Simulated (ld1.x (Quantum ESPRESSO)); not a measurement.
Building the TM potential for polonium (Po) (PBE, scalar-relativistic).

* Element: Po (Z = 84)
* Generator: ld1.x (Quantum ESPRESSO) 7.5
* Type: norm-conserving Troullier–Martins (Kleinman–Bylander form)
* Functional: PBE
* Relativity: scalar-relativistic
* Frozen core: [Xe] 4f14 5d10
* Valence charge: 6
* Reference configuration: 6s1 6p5
* Partial waves: 6p (bound): rc 1.90 bohr; 6d channel at 0.2 Ry: rc 1.75 bohr; 6s (bound): rc 1.85 bohr
* Local potential: the s channel
* Core correction: none

Poles of the logarithmic derivatives, all-electron (AE) and pseudo (PS). s: poles at 2.1 (AE) and 1.9 (PS) Ry. p: poles at no energy (AE) and 4.0 (PS) Ry. d: poles at -2.1 (AE) and -2.5 (PS) Ry. Test radius 2.04 bohr.

* Cutoffs needed: 30 Ry and 60 Ry (the cutoffs (Ry, on a coarse ladder) from which the occupation-weighted sum of valence levels, in a spherical-Bessel basis at the reference potential, stays within 10 and 1 mRy of its value at 400 Ry)
* Ghost test: ghost state, extra bound levels that the all-electron valence spectrum of the same l lacks: d at -40.1 eV; a true bound ghost makes a file unfit for plane-wave use (spherical-Bessel basis up to 400 Ry, 20 bohr box)
* Largest excitation error: +28 meV (all-electron minus pseudo) for 6s0 6p6, out of 7 test configurations

Run time: the run behind this took 2.2 s on one thread (processor not recorded).
